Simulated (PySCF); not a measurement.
Isomers of C6H9Br, one conformer each; single-point electronic energies without zero-point terms and without any empirical dispersion term.

All values: B3LYP/def2-SVPD (PySCF, non-relativistic), each on one gas-phase PBE0-D3(BJ)/def2-SVP geometry that isn't relaxed in the solvent. The solvent is an IEF-PCM continuum (cavity from Bondi-type radii × 1.2). Specific hydrogen bonds and non-electrostatic terms are outside this model. Spin–orbit coupling is left out although an atom past zinc is present.

```tsv
isomer	relative energy, gas (kcal/mol)	dipole (D)
`Br[C@H]1[C@H]2C[C@H](C2)C1`	0.0	2.41
`C(C(CC)=C)(=C)Br`	1.1	1.88
```

Problem. How do the relative energies look in chloroform (ε = 4.711)?

Solution. 
```json
{"isomer": "`Br[C@H]1[C@H]2C[C@H](C2)C1`", "relative energy, solvent (kcal/mol)": "0.0", "E(solvent) − E(gas) (kcal/mol)": "-1.9", "dipole in solvent (D)": "3.05"}
{"isomer": "`C(C(CC)=C)(=C)Br`", "relative energy, solvent (kcal/mol)": "1.1", "E(solvent) − E(gas) (kcal/mol)": "-1.9", "dipole in solvent (D)": "2.41"}
```

The order is unchanged. Conformers: `[CH2:1]=[C:2]([Br:3])[C:4](=[CH2:5])[CH2:6][CH3:7]` with C1–C2–C4–C5 174°, C2–C4–C6–C7 -76°. The gains span 0.0 kcal/mol, the gas-phase energies 1.1 kcal/mol.

Cost: 4 timed runs behind this (TDDFT B3LYP/def2-SVPD; inputs of 16 atoms) needed 81 s to 1.8 min of wall time each, on one thread of Intel Xeon Platinum 8259CL (where recorded). Some hosts were shared with other jobs, which can slow a run.
